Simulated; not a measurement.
Two members of one family (AlMe2(chelate)), computed with an electronic-structure code in the gas phase. Binding counts from free atoms in the multiplicity of their measured ground term, without zero-point energy. A dash marks a value that wasn't run or was left out as unsound. The structures are stationary points that may keep the symmetry of their start. Remarks come from the PBE and PBE0 runs and from stability tests at other levels; not every state was tested. HOMO above LUMO (over both spins in singlets and doublets, within one spin in higher multiplets; at PBE or PBE0), or a gap under 0.15 eV within one spin, warns that the state may not be the lowest or that an electron is smeared out.

First: AlMe2(OAc) (singlet, charge 0, PBE-D4/def2-SVP geometry).

Cartesian coordinates in Å:
```
Al -0.0353 -0.5843 -0.6146
C -0.4239 -2.4093 -0.0155
H -0.5325 -2.4800 1.0864
H 0.3790 -3.1175 -0.3136
H -1.3662 -2.7913 -0.4649
C 0.2791 -0.0159 -2.4627
H 0.3940 1.0840 -2.5518
H -0.5532 -0.3174 -3.1338
H 1.2029 -0.4776 -2.8758
O 1.1092 0.3744 0.6510
C 0.0642 1.0327 1.0119
C 0.1218 2.0591 2.1007
O -1.0368 0.7473 0.4133
H 1.1242 2.5240 2.1407
H -0.0587 1.5528 3.0704
H -0.6677 2.8190 1.9582
```

```
              level  HOMO (eV)  LUMO (eV)  gap (eV)  vertical IE (eV)  vertical triplet (eV)  binding per atom (eV)
    PBE-D4/def2-SVP      -6.22      -1.50      4.71                 –                      –                   4.37
   PBE-D4/def2-TZVP      -6.28      -1.62      4.66              9.28                      –                   4.33
r2SCAN-D4/def2-TZVP      -6.53      -1.38      5.15                 –                   5.66                   4.26
   PBE0-D4/def2-SVP      -7.53      -0.49      7.04                 –                      –                   4.28
  PBE0-D4/def2-TZVP      -7.54      -0.54      7.00              9.53                   5.74                   4.24
```

Remarks: gap within one spin near zero at PBE or PBE0 (+1 doublet), gap within one spin near zero at PBE or PBE0 (triplet), HOMO above LUMO (triplet).

Second: AlMe2(sacsac) (singlet, charge 0, PBE-D4/def2-SVP geometry).

Cartesian coordinates in Å:
```
Al -1.692 0.665 -0.052
C -2.309 -1.203 0.086
H -1.468 -1.927 0.138
H -2.935 -1.488 -0.787
H -2.933 -1.358 0.994
C -2.927 2.198 -0.157
H -2.402 3.174 -0.223
H -3.594 2.238 0.731
H -3.590 2.118 -1.045
S -0.128 0.830 -1.791
C 1.172 -0.162 -1.269
C 2.032 -0.685 -2.395
C 1.557 -0.486 0.045
C 1.182 0.050 1.297
C 2.087 -0.271 2.464
S -0.142 1.061 1.675
H 3.019 -1.040 -2.041
H 1.515 -1.532 -2.895
H 2.175 0.093 -3.170
H 2.440 -1.145 0.096
H 3.156 -0.190 2.187
H 1.910 -1.322 2.784
H 1.876 0.382 3.330
```

Question: What does the change do? Estimate second minus first.

Answer: 
```
              level  Δ HOMO (eV)  Δ LUMO (eV)  Δ gap (eV)  Δ vertical IE (eV)  Δ vertical triplet (eV)  Δ binding per atom (eV)
    PBE-D4/def2-SVP         0.66        -1.99       -2.65                   –                        –                    -0.09
   PBE-D4/def2-TZVP         0.62        -1.99       -2.61               -1.34                        –                    -0.08
r2SCAN-D4/def2-TZVP         0.65        -2.19       -2.84                   –                    -3.70                    -0.09
   PBE0-D4/def2-SVP         0.89        -2.39       -3.28                   –                        –                    -0.07
  PBE0-D4/def2-TZVP         0.85        -2.40       -3.25               -1.32                    -3.73                    -0.07
```

Wall times with 16 to 23 atoms in the input: PBE-D4/def2-SVP single point (2 runs), 1.3 to 4.4 s each on 2 to 4 threads, plus one NVIDIA H100 GPU for one of the runs; PBE0-D4/def2-SVP single point (2 runs), 1.8 to 6 s each on 2 to 4 threads, plus one NVIDIA H100 GPU for one of the runs; PBE-D4/def2-TZVP single point (6 runs), 3.2 to 14 s each on 2 to 4 threads, plus one NVIDIA H100 GPU for 4 of the runs; r2SCAN-D4/def2-TZVP single point (4 runs), 6 to 31 s each on 2 to 4 threads, plus one NVIDIA H100 GPU for 2 of the runs; PBE0-D4/def2-TZVP single point (7 runs), 4.3 to 22 s each on 2 to 4 threads, plus one NVIDIA H100 GPU for 4 of the runs; PBE-D4/def2-SVP relaxation (2 runs), 9 to 17 s each on 2 to 4 threads, plus one NVIDIA H100 GPU for one of the runs. They ran on 2 to 4 threads of AMD EPYC 7R13 or Arm Neoverse V2, plus one NVIDIA H100 GPU for 13 of the runs. Launch command of the longest: `dft run in.yaml --threads 4 --pin off --events-out ev --progress --plain --max-ram 4787MiB`. The times give a sense of scale, and aren't a controlled comparison. The hosts and some GPUs were shared, and the program was a development build.
